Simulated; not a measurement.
B7C2⁻, relaxed as a singlet with RKS B3LYP-D4/def2-SVPD, starting from the GFN1-xTB geometry. Force threshold 0.02 eV/Å.

The restricted singlet is unstable towards broken spin symmetry in Hartree–Fock (as tested in another run); at B3LYP-D4/def2-SVPD this wasn't settled. Another isomer (singlet) lies 1.90 eV lower at PBE0-D4/def2-TZVPD; other spin states weren't run for this one.

Start:

Cartesian coordinates in Å:
```
B -1.427 -0.438 0.131
B 1.396 0.017 -1.441
B -1.284 -0.850 -1.353
B -1.028 0.134 1.526
B -0.004 0.775 2.481
B 1.358 0.468 0.044
B 0.116 -0.634 -2.168
C 0.872 0.722 1.386
C 0.001 -0.194 -0.607
```

```json
{"step": "1", "energy (eV)": "-6797.5798", "largest force component (eV/Å)": "2.623", "SCF passes": "21"}
{"step": "2", "energy (eV)": "-6797.8225", "largest force component (eV/Å)": "1.721", "SCF passes": "23"}
{"step": "3", "energy (eV)": "-6797.9430", "largest force component (eV/Å)": "0.420", "SCF passes": "22"}
{"step": "4 (rejected)", "energy (eV)": "-6797.9319", "largest force component (eV/Å)": "0.522", "SCF passes": "22"}
{"step": "5", "energy (eV)": "-6797.9592", "largest force component (eV/Å)": "0.219", "SCF passes": "22"}
{"step": "6", "energy (eV)": "-6797.9616", "largest force component (eV/Å)": "0.544", "SCF passes": "24"}
{"step": "7", "energy (eV)": "-6797.9633", "largest force component (eV/Å)": "0.273", "SCF passes": "25"}
{"step": "8", "energy (eV)": "-6797.9644", "largest force component (eV/Å)": "0.052", "SCF passes": "24"}
{"step": "9", "energy (eV)": "-6797.9646", "largest force component (eV/Å)": "0.011", "SCF passes": "25"}
```

Force components are those of the run's own axes.

End:

```xyz
9

B    -1.396   -0.434    0.104
B     1.373    0.014   -1.424
B    -1.276   -0.857   -1.382
B    -0.902    0.172    1.518
B     0.027    0.818    2.592
B     1.256    0.439    0.063
B     0.122   -0.642   -2.190
C     0.807    0.721    1.448
C    -0.011   -0.232   -0.729
```

By distances, no bond broke or formed. The bond that changes most is B4–C8, from 1.99 to 1.80 Å (atoms count from 1).

No frequencies were taken in this run, so the end may be a saddle point.

Hardware: 4 threads of Arm Neoverse V2 on a shared host. Wall time 24 s.
